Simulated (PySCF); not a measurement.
Cost against size for one kind of job: delta-SCF UKS SCAN, pcX-2 on the ionised atom, pcseg-1 elsewhere, spin-free X2C in PySCF. Hardware: Arm Neoverse V2, one thread (shared host). Times come from a shared host and carry two figures at best.

```csv
species (SMILES),atoms,electrons,basis functions,SCF cycles,core holes,wall time
CN[SiH2]F,10,42,132,72,5,18 s
COCOC(F)F,13,58,159,106,6,35 s
[CH3][Ge@H]1[CH2][C@@H](F)[CH2]1,15,74,173,65,4,?
C=C[C@H]([GeH3])CF,15,74,173,97,5,48 s
C[As+](C)(C)C,17,68,174,17,1,12 s
C#CC[PH+]1C=CCC=C1,19,72,222,166,8,2.3 min
```

Estimate the withheld figures.

`[CH3][Ge@H]1[CH2][C@@H](F)[CH2]1`: 31 s.

Which species took longest, and how many times the shortest run?

`C#CC[PH+]1C=CCC=C1`, at 2.3 min: about 12 times the shortest (12 s).
